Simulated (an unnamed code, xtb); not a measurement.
One start relaxed at several levels (xtb for GFN2-xTB, else the unnamed code in def2-TZVP; the unnamed code runs restricted): C3H8Si (intended: SMILES C/C=C\[SiH3]), flat 2D drawing with 0.05 A of noise.

```xyz
12

C      0.4352    -1.3263     0.9583
C     -0.9502    -0.4038     0.7841
C     -0.8739     0.7927    -0.2484
Si     0.2987     1.1089    -1.1159
H     -0.0285    -1.9380     1.8102
H      1.0698    -0.7717     0.2363
H      1.4845    -1.8122     0.9988
H     -1.7081    -0.6716     1.3252
H     -1.9005     1.3672    -0.3210
H      1.1658     0.1025    -0.6131
H     -0.4713     2.1387    -1.8463
H      1.4785     1.4135    -1.9683
```
Charge 0, spin multiplicity 1.

Bonds are judged by distance (1.2 times the sum of covalent radii, 1.32 for bridging hydrogen, 1.5 where pieces are held stiffly; atoms across a flat four-ring of two O, N, S or halogen bridges, and doubly bridged s-block atoms, are not joined).

```tsv
level	first stationary point	lowering from it (kcal/mol)	final structure	point group	C–C bonds (Å)	C–Si bonds (Å)	C–H bonds (Å)	lowest mode (cm⁻¹)	rough cost (core-s, shared machine)
GFN2-xTB	minimum of the loosely bound pieces	0.0	complex of C3H6Si + H2 (closest contact C···H 2.6 Å), C=CC=[SiH2].[H][H]	C1	1.337 to 1.433	1.769	1.076 to 1.085	31	-
PBE	minimum of the loosely bound pieces	0.0	complex of C3H6Si + H2 (closest contact C···H 2.9 Å), C=CC=[SiH2].[H][H]	C1	1.350 to 1.448	1.735	1.090 to 1.097	62	400
PBE0	minimum of the loosely bound pieces	0.0	complex of C3H6Si + H2 (closest contact C···H 3.0 Å), C=CC=[SiH2].[H][H]	C1	1.337 to 1.447	1.717	1.083 to 1.089	54	600
```

Distances between the pieces and their soft modes are only loosely converged.
GFN2-xTB: Another start of this set ends 55.8 kcal/mol lower at this level (the intended structure, SMILES C/C=C\[SiH3]; Cs).
PBE: Another start of this set ends 50.0 kcal/mol lower at this level (the intended structure, SMILES C/C=C\[SiH3]; Cs).
PBE0: Another start of this set ends 55.6 kcal/mol lower at this level (the intended structure, SMILES C/C=C\[SiH3]; Cs).
